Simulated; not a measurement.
Fm18+, 82 electrons, occupied as [Hg] 5f2.

Method: Dirac Kohn-Sham, BLYP, spin-unpolarised, spherical densities, finite nucleus; open shells fill j = l - 1/2 first; Fermi nuclear charge, rms radius 5.89 fm (estimated from 0.836 A^(1/3) + 0.57 fm); computed with a radial shooting solver on a logarithmic mesh with Libxc functionals.

Energy parts (eV):
| part | energy |
|---|---|
| total | -946472.72 |
| kinetic | 1219001.22 |
| electron-nucleus | -2466763.65 |
| Hartree | 316167.05 |
| exchange-correlation | -14877.33 |

Orbitals (lengths in bohr, moments of r in powers of bohr; <r^-3> diverges for s and p1/2; r(max) is where P^2 peaks):
| orbital | occ. | eigenvalue (eV) | r(max) | <r^-3> | <r^4> |
|---|---|---|---|---|---|
| 1s1/2 | 2 | -142535.7 | 0.006922 | - | 1.242e-07 |
| 2s1/2 | 2 | -27817.01 | 0.04254 | - | 0.00001609 |
| 2p1/2 | 2 | -26957.86 | 0.02951 | - | 8.903e-06 |
| 2p3/2 | 4 | -21110.77 | 0.03955 | 48060 | 0.00001968 |
| 3s1/2 | 2 | -7491.839 | 0.1207 | - | 0.0005708 |
| 3p1/2 | 2 | -7089.160 | 0.1110 | - | 0.0004745 |
| 3p3/2 | 4 | -5712.415 | 0.1307 | 12380 | 0.0008426 |
| 3d3/2 | 4 | -5077.137 | 0.09983 | 2221 | 0.0005214 |
| 3d5/2 | 6 | -4812.627 | 0.1049 | 1620 | 0.0006105 |
| 4s1/2 | 2 | -2276.917 | 0.2674 | - | 0.01107 |
| 4p1/2 | 2 | -2088.820 | 0.2624 | - | 0.01098 |
| 4p3/2 | 4 | -1713.679 | 0.2995 | 3435 | 0.01822 |
| 4d3/2 | 4 | -1416.260 | 0.2860 | 590.1 | 0.01813 |
| 4d5/2 | 6 | -1349.512 | 0.2962 | 417.5 | 0.02069 |
| 4f5/2 | 6 | -958.3229 | 0.2467 | 108.7 | 0.01895 |
| 4f7/2 | 8 | -939.6844 | 0.2511 | 100.5 | 0.02015 |
| 5s1/2 | 2 | -806.3110 | 0.5410 | - | 0.1692 |
| 5p1/2 | 2 | -727.2805 | 0.5508 | - | 0.1907 |
| 5p3/2 | 4 | -625.0541 | 0.6211 | 945.0 | 0.3030 |
| 5d3/2 | 4 | -506.3462 | 0.6506 | 146.7 | 0.4064 |
| 5d5/2 | 6 | -489.9553 | 0.6709 | 103.5 | 0.4561 |
| 6s1/2 | 2 | -376.5014 | 1.033 | - | 1.974 |
| 5f5/2 | 2 | -349.7288 | 0.7360 | 21.24 | 0.8142 |
| 5f7/2 | 0 | -346.1511 | 0.7459 | 19.67 | 0.8525 |

The highest occupied level is 5f5/2 at -349.73 eV. Summed over all electrons, <r^2> = 16.54 bohr^2, which gives a Langevin (diamagnetic) susceptibility term of -13.1 x 10^-6 cm^3/mol. The density falls to 0.001 e/bohr^3 at r = 2.03 bohr. For comparison, the ionisation energy in NIST's Atomic Spectra Database is 377 eV (theoretical). In exact Kohn-Sham theory the highest level is minus the ionisation energy, but local and semilocal functionals leave it too shallow, through self-interaction and a potential that decays too fast; potentials with the right tail come closer. The electron density at the nucleus is 1.218e+07 e/bohr^3.

Beside tabulated values, note that spin-unpolarised runs miss the spin-polarisation part of the exchange energy of open shells.

Run time: the calculation behind this took 0.16 s (wall time) on one thread (processor not recorded).
